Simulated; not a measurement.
The numbers below are computed, except where a source is named.
The curium ion Cm13+ is in [Hg] 5f1 6p2. Level of theory: scalar-relativistic Kohn-Sham, BLYP, spin-polarised, spherical densities, finite nucleus; Fermi nuclear charge, rms radius of each element as measured or else 0.836 A^(1/3) + 0.57 fm (a radial shooting solver on a logarithmic mesh with Libxc functionals). Open shells are filled with parallel spins first. One electron is removed from 6p, 5f, 6s, 5d in turn, with full relaxation. Which removal costs least, and what does each cost?

Answer. 6p 216.97 eV; 5f 225.15 eV; 6s 257.09 eV; 5d 351.17 eV. The 6p electron leaves first.

Timing: 5 timed runs behind this took 0.25 to 0.28 s of wall time each (median 0.26 s), on one thread (processor not recorded).
